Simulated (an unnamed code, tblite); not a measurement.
Cost and result up the ladder for CoCl tetrafluorophthalocyanine (C32H12ClCoF4N8) (58 atoms). The state is a singlet with charge 0. Geometry: PBE-D4/def2-SVP.

```xyz
58

F    -5.691   -1.547   -5.120
C    -4.967   -0.923   -4.174
C    -5.468    0.288   -3.645
C    -4.750    0.974   -2.660
C    -3.538    0.414   -2.229
C    -3.058   -0.796   -2.769
C    -3.761   -1.496   -3.758
C    -1.792   -1.069   -2.102
N    -1.075   -2.145   -2.369
C     0.073   -2.384   -1.762
N     0.699   -1.602   -0.801
C     1.856   -2.267   -0.431
N     2.745   -1.900    0.474
C     2.607   -0.788    1.171
N     1.580    0.142    1.086
C     1.841    1.120    2.031
N     1.114    2.186    2.314
C    -0.019    2.439    1.686
N    -0.614    1.691    0.679
C    -1.803    2.323    0.354
N    -2.703    1.944   -0.534
C    -2.554    0.843   -1.247
N    -1.496   -0.055   -1.207
C    -1.958    3.537    1.145
C    -2.959    4.516    1.163
C    -2.772    5.567    2.067
F    -3.699    6.538    2.135
C    -1.649    5.659    2.920
C    -0.658    4.673    2.885
C    -0.829    3.610    1.985
C     3.094    0.834    2.717
C     3.789    1.526    3.717
C     4.989    0.946    4.144
F     5.702    1.559    5.103
C     5.492   -0.263    3.611
C     4.785   -0.938    2.610
C     3.578   -0.372    2.171
C     2.001   -3.492   -1.207
C     2.999   -4.474   -1.220
C     2.806   -5.532   -2.116
F     3.727   -6.509   -2.177
C     1.682   -5.625   -2.968
C     0.697   -4.631   -2.942
C     0.873   -3.563   -2.049
H    -6.427    0.666   -4.029
H    -5.117    1.918   -2.232
H    -3.395   -2.439   -4.185
H    -3.842    4.469    0.512
H    -1.583    6.520    3.602
H     0.226    4.720    3.538
H     3.421    2.466    4.148
H     6.443   -0.649    4.005
H     5.154   -1.880    2.179
H     3.882   -4.427   -0.569
H     1.609   -6.491   -3.641
H    -0.187   -4.679   -3.594
Co   -0.018   -0.019    0.026
Cl   -1.087   -1.132    1.555
```

The unnamed code on 4 threads of AMD EPYC 7R13 on a shared host and a share (37 GiB) of an NVIDIA H100 80GB HBM3; xTB runs through tblite. Times are rough, summed over both states, and most runs start from the orbitals of an earlier one. No level here is sound enough to serve as a yardstick. The other state is a quintet at its own geometry.

The xTB rows come from tblite. Single mean-field runs in def2-SVP are fitted with def2-universal-jkfit. HOMO above LUMO, or a gap near zero within one spin, warns that the state may not be the lowest or that an electron is smeared out.

Run but left out: HF/def2-SVP (singlet: restricted singlet, unstable towards broken spin symmetry); LC-ωPBE/def2-SVP (quintet: ⟨S²⟩ 6.70, where a pure state has 6.00).

xTB has no spin-polarisation term.

```csv
level,functions,wall time
GFN1-xTB,218,-
GFN2-xTB,206,-
PBE-D4/def2-SVP (with forces),725,56 s
PBE0-D4/def2-SVP,725,58 s
r2SCAN-D4/def2-SVP (with forces),725,78 s
```

Q: Estimate what each level gives for the quintet − singlet (eV).

A: 
| level | quintet − singlet (eV) | remarks |
| --- | --- | --- |
| GFN1-xTB | 2.67 | – |
| GFN2-xTB | 2.52 | – |
| PBE-D4/def2-SVP (with forces) | 0.93 | gap within one spin near zero (quintet), restricted SCF unstable in HF (singlet) |
| PBE0-D4/def2-SVP | 0.30 | restricted SCF unstable in HF (singlet) |
| r2SCAN-D4/def2-SVP (with forces) | 0.55 | restricted SCF unstable in HF (singlet) |
